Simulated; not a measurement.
Cost and result for the atomization energy of CH8Ge2O2 (`[OH][GeH2][CH2][GeH2][OH]`) (13 atoms, 12 bonds).

```
atom    x (Å)    y (Å)    z (Å)
  O1  -0.2651   1.8436  -0.2754
 Ge2   0.4782   0.6152  -1.3626
  C3   0.7902  -0.8907  -0.1860
 Ge4  -0.6278  -1.0946   1.1557
  O5  -0.6761   0.3673   2.1587
  H6  -0.5656   2.6358  -0.7239
  H7   1.7595   1.2226  -1.9693
  H8  -0.5335   0.2907  -2.4809
  H9   1.7408  -0.7565   0.3343
 H10   0.8590  -1.8020  -0.7862
 H11  -1.9778  -1.3195   0.4376
 H12  -0.3281  -2.2509   2.1221
 H13  -0.6538   1.1389   1.5759
```

Total charge 0; spin multiplicity 1. Correlated methods include outer-core shells of Ge, which these sets cover unevenly. Scalar relativity is left out up to krypton. The structure was optimised at the PBE0-D4/def2-TZVP level. It is one conformer, not always the lowest. Program: an electronic-structure code. All runs use 2 threads of an AMD EPYC 7R13 on a shared host and a share of an NVIDIA H100 80 GB. Times are those of one run each, without the atoms' runs, and a repeat can differ threefold. Electronic energies, without spin–orbit coupling; frozen cores. CCSD(T)/CBS adds CCSD(T) − MP2 in def2-TZVPP to the MP2 limit, and its time is that of the two runs behind it. T1 = 0.011. With those shells the extrapolation isn't a true limit. B3LYP takes the VWN-RPA correlation (the form of Gaussian; ORCA's B3LYP/G).

CCSD(T)/CBS is a level of theory with its own doubt, some kJ/mol a heavy atom from the limit and from the frozen cores, so smaller differences don't rank the functionals.

```
                             level  functions  wall time
   PBE-D4/def2-TZVPP (with forces)        301       11 s
r2SCAN-D4/def2-TZVPP (with forces)        301       11 s
                ωB97X-V/def2-TZVPP        301       12 s
 B3LYP-D4/def2-TZVPP (with forces)        301       13 s
  ωB97M-V/def2-TZVPP (with forces)        301       14 s
                PBE0-D4/def2-TZVPP        301       14 s
                 B2PLYP/def2-TZVPP        301       15 s
                    MP2/def2-QZVPP        589       16 s
                CCSD(T)/def2-TZVPP        301       18 s
                 CCSD(T)/CBS(def2)          –       34 s
```

(1) What atomization energy does each give, and how far from CCSD(T)/CBS? (An estimate is asked.)

Results:

(1) The calculation gave: 
```
                             level  atomization (kJ/mol)  difference from CCSD(T)/CBS  per bond
   PBE-D4/def2-TZVPP (with forces)                4328.0                        -13.1      -1.1
r2SCAN-D4/def2-TZVPP (with forces)                4312.0                        -29.1      -2.4
                ωB97X-V/def2-TZVPP                4327.8                        -13.3      -1.1
 B3LYP-D4/def2-TZVPP (with forces)                4273.2                        -67.9      -5.7
  ωB97M-V/def2-TZVPP (with forces)                4293.2                        -47.9      -4.0
                PBE0-D4/def2-TZVPP                4259.3                        -81.8      -6.8
                 B2PLYP/def2-TZVPP                4248.1                        -93.0      -7.7
                    MP2/def2-QZVPP                4345.6                          4.5       0.4
                CCSD(T)/def2-TZVPP                4245.5                        -95.6      -8.0
                 CCSD(T)/CBS(def2)                4341.1                          0.0       0.0
```

The D4 term adds +47.7 kJ/mol with B3LYP and +25.2 kJ/mol with PBE0; it sums over pairs of atoms, weighted by their polarisabilities, and B3LYP, whose exchange is more repulsive, gets the larger term. In def2-TZVPP, CCSD(T) changes the Hartree–Fock value by +1196.0 kJ/mol (the triples alone add +63.6 kJ/mol) and MP2 changes it by +1240.5 kJ/mol; breaking electron pairs costs correlation energy, which Hartree–Fock lacks. From PBE to PBE0 (25 % exact exchange), in def2-TZVPP and without D4, the atomization energy moves by −64.3 kJ/mol: exact exchange takes away binding that semilocal exchange gives to molecules.

For some Ge, Se and Sn compounds the MP2-based and the directly extrapolated limit differ by 10 to 25 kJ/mol.
